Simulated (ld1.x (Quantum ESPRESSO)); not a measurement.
**Building the TM potential for lanthanum (La) (LDA (PZ), scalar-relativistic).**

La, norm-conserving Troullier–Martins (Kleinman–Bylander form), made with ld1.x (Quantum ESPRESSO) 7.5 (LDA (PZ), scalar-relativistic). Core [Kr] 4d10, reference 4f0 5s2 5p6 5d1 6s2 6p0. Waves: 5s (bound): rc 2.65 bohr; 5p (bound): rc 2.85 bohr; 5d (bound): rc 3.70 bohr; 4f (bound, empty): rc 1.30 bohr. Local part: the f channel. Core correction: none.

Occupied shells without a wave of their own: 6s. They enter only through the test configuration that unscreens the potential.

All-electron outer shells of the reference configuration (LDA (PZ), scalar-relativistic, ld1.x):

| shell | level (eV) | outermost node (bohr) | outermost maximum (bohr) |
| --- | --- | --- | --- |
| 4p | -199.60 | 0.34 | 0.63 |
| 4d | -103.83 | 0.32 | 0.68 |
| 5s | -39.06 | 0.77 | 1.41 |
| 5p | -22.48 | 0.83 | 1.58 |
| 4f | -4.58 | – | 0.75 |
| 6s | -3.82 | 1.86 | 3.74 |
| 5d | -3.21 | 0.95 | 2.24 |
| 6p | -1.41 | 2.20 | 4.93 |

(1) Does this generation succeed?

Answers

(1) No. ld1.x (Quantum ESPRESSO) 7.5 stopped with "run_pseudo: Errors in PS-KS equation": the pseudo-atom solver did not find the valence states with the expected number of nodes, which is the usual sign of a ghost state. Before that it printed "Warning: n=2, l=0 expected 1 nodes, found 3".

Cost: the calculation behind this lasted 1.1 s of wall time on one thread (processor not recorded).
